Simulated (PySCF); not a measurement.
The multiplicity is imposed and other spin states were not computed.

Species: [Os(Cl)4]- (charge -1, multiplicity 2).

What highest occupied spin orbital, spin population on the central atom (Mulliken) and charge on the central atom (Mulliken) does TPSS-D3(BJ)/def2-TZVP // TPSS-D3(BJ)/def2-SVP (PySCF) give?


* **highest occupied spin orbital**: -0.61 eV
* **spin population on the central atom (Mulliken)**: 0.90
* **charge on the central atom (Mulliken)**: 0.69 e
